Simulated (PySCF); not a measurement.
Geometry:
| atom | x (Å) | y (Å) | z (Å) |
| --- | --- | --- | --- |
| C1 | -1.913 | 0.193 | 0.557 |
| Ge2 | -0.507 | -0.229 | -0.715 |
| C3 | 1.179 | -0.290 | 0.361 |
| N4 | 2.308 | 0.220 | -0.189 |
| O5 | 1.143 | -0.793 | 1.466 |
| H6 | -2.911 | -0.009 | 0.144 |
| H7 | -1.856 | 1.249 | 0.855 |
| H8 | -1.753 | -0.431 | 1.449 |
| H9 | -0.411 | 0.805 | -1.863 |
| H10 | -0.708 | -1.624 | -1.336 |
| H11 | 3.168 | 0.202 | 0.350 |
| H12 | 2.302 | 0.679 | -1.088 |

Geometry: PBE0-D3(BJ)/def2-SVP; GIAO shifts from PySCF 2.14.0 with density-fitted response routines, gas phase, non-relativistic, averaged over equivalent atoms.

At PBE0/cc-pVDZ (118 basis functions, 13 s wall time on 1 thread of an Arm Neoverse V1, shared host):
```json
{"atoms": "C3", "δ (ppm)": "170.3"}
{"atoms": "C1", "δ (ppm)": "-6.6"}
{"atoms": "Ge2", "δ (ppm)": "-169.8"}
{"atoms": "N4", "δ (ppm)": "121.0"}
{"atoms": "O5", "δ (ppm)": "449.3"}
{"atoms": "H11/H12", "δ (ppm)": "4.57"}
{"atoms": "H9/H10", "δ (ppm)": "4.15"}
{"atoms": "H6/H7/H8", "δ (ppm)": "0.38"}
```

Shifts are taken against calculated references (same method and geometry level): ¹³C (σ = 196.75 ppm) and ¹H (σ = 31.29 ppm) against TMS; ⁷³Ge (σ = 1543.14 ppm) vs GeMe4; ¹⁵N (σ = 273.12 ppm) against NH3; ¹⁷O (σ = 343.34 ppm) against H2O.

Question: What do these become at PBE0/def2-SVP?

Answer: 
| atoms | δ at PBE0/def2-SVP | change |
| --- | --- | --- |
| C3 | 170.2 | -0.1 |
| C1 | -7.3 | -0.7 |
| Ge2 | -184.8 | -15.0 |
| N4 | 119.5 | -1.5 |
| O5 | 449.9 | +0.6 |
| H11/H12 | 4.58 | +0.01 |
| H9/H10 | 4.15 | +0.00 |
| H6/H7/H8 | 0.36 | -0.02 |

Shifts are taken against calculated references (same method and geometry level): ¹³C (σref 193.72), ¹H (σref 31.34) vs TMS; GeMe4 for ⁷³Ge (σref 1458.15); NH3 for ¹⁵N (σref 269.84); ¹⁷O (σref 343.04) against H2O.

The largest change is at Ge2 (germanium bonded to 2 C, 2 H). Cost: 123 basis functions, 13 s wall time on 1 thread of an Arm Neoverse V1, shared host.

Relativistic effects, spin–orbit coupling among them, are left out; they matter for Ge and for the light atoms bonded to it. Hydrogen bonding in solution deshields acid and N–H amide carbonyl carbons by as much as 10 ppm beyond these values. Unscaled 17O shifts of doubly bonded oxygen tend to come out too high, by tens of ppm or more. Experimental scales use liquid or dissolved standards, which lie at an offset from isolated NH3 (liquid NH3: subtract about 20 ppm) and H2O (liquid H2O: subtract about 36 ppm).
